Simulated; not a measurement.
Results of a calculation; reference values are marked as such.
Species: Db4+. Configuration: [Rn] 5f14 6f1 (not the ground configuration).

Code: a radial shooting solver on a logarithmic mesh with Libxc functionals. Model: scalar-relativistic Kohn-Sham, PBE, spin-polarised, spherical densities, finite nucleus; open shells are filled with parallel spins first (spin-orbit coupling, left out, can overturn this in heavy ions); Fermi nuclear charge, rms radius 5.96 fm (estimated from 0.836 A^(1/3) + 0.57 fm).

Energy parts (Ry):
part                        energy
total                  -78888.9081
kinetic                 99292.1533
electron-nucleus      -205340.7773
Hartree                 28363.5222
exchange-correlation    -1203.8063

Orbitals (lengths in bohr, moments of r in powers of bohr; <r^-3> diverges for s and p1/2; r(max) is where P^2 peaks):
orbital,occ.,eigenvalue (Ry),<r^2>,<r^-3>,<r^4>,r(max)
1s up,1,-11882.83,0.0001756,-,9.317e-08,0.006214
1s down,1,-11882.83,0.0001756,-,9.317e-08,0.006214
2s up,1,-2347.879,0.002575,-,0.00001185,0.03880
2s down,1,-2347.879,0.002575,-,0.00001185,0.03880
2p up,3,-1841.008,0.002515,85360,0.00001275,0.03476
2p down,3,-1841.008,0.002515,85360,0.00001275,0.03476
3s up,1,-619.5582,0.01660,-,0.0004179,0.1112
3s down,1,-619.5577,0.01660,-,0.0004179,0.1112
3p up,3,-482.8235,0.01901,21840,0.0005655,0.1176
3p down,3,-482.8230,0.01901,21840,0.0005655,0.1176
3d up,5,-387.9695,0.01607,2102,0.0004478,0.09689
3d down,5,-387.9691,0.01607,2102,0.0004478,0.09689
4s up,1,-172.2792,0.07467,-,0.007942,0.2463
4s down,1,-172.2789,0.07467,-,0.007942,0.2463
4p up,3,-127.8872,0.09123,6148,0.01204,0.2703
4p down,3,-127.8871,0.09123,6148,0.01204,0.2703
4d up,5,-91.73227,0.09840,552.7,0.01468,0.2727
4d down,5,-91.73205,0.09840,552.7,0.01468,0.2727
4f up,7,-56.37776,0.09104,128.8,0.01413,0.2316
4f down,7,-56.37736,0.09104,128.8,0.01413,0.2316
5s up,1,-43.78431,0.2971,-,0.1228,0.4962
5s down,1,-43.78317,0.2971,-,0.1228,0.4962
5p up,3,-29.32878,0.3900,1656,0.2152,0.5605
5p down,3,-29.32749,0.3900,1656,0.2152,0.5605
5d up,5,-16.63039,0.5163,127.2,0.3966,0.6209
5d down,5,-16.62919,0.5163,127.2,0.3966,0.6209
5f up,7,-5.02259,0.9341,18.23,1.596,0.7213
5f down,7,-5.02043,0.9319,18.24,1.584,0.7213
6s up,1,-9.44854,1.357,-,2.606,1.021
6s down,1,-9.44618,1.355,-,2.597,1.020
6p up,3,-5.92359,2.105,281.9,6.425,1.239
6p down,3,-5.91442,2.096,283.3,6.356,1.238
6d up,0,-3.07704,4.119,13.18,25.94,1.646
6d down,0,-3.04809,4.034,13.48,24.61,1.638
6f up,1,-1.40155,13.83,0.7967,282.2,3.168
7s up,0,-2.99543,6.795,-,64.11,2.294
7s down,0,-2.94276,6.608,-,60.13,2.284

The highest occupied level is 6f up at -19.069 eV. The configuration is held as typed, so some empty levels lie below it. The density falls to 0.001 e/bohr^3 at r = 4.29 bohr. Summed over all electrons, <r^2> = 53.59 bohr^2, which gives a Langevin (diamagnetic) susceptibility term of -42.4 x 10^-6 cm^3/mol. The electron density at the nucleus is 2.137e+07 e/bohr^3 (large components only).

Cost: the calculation behind this needed 0.3 s of wall time on one thread (processor not recorded).
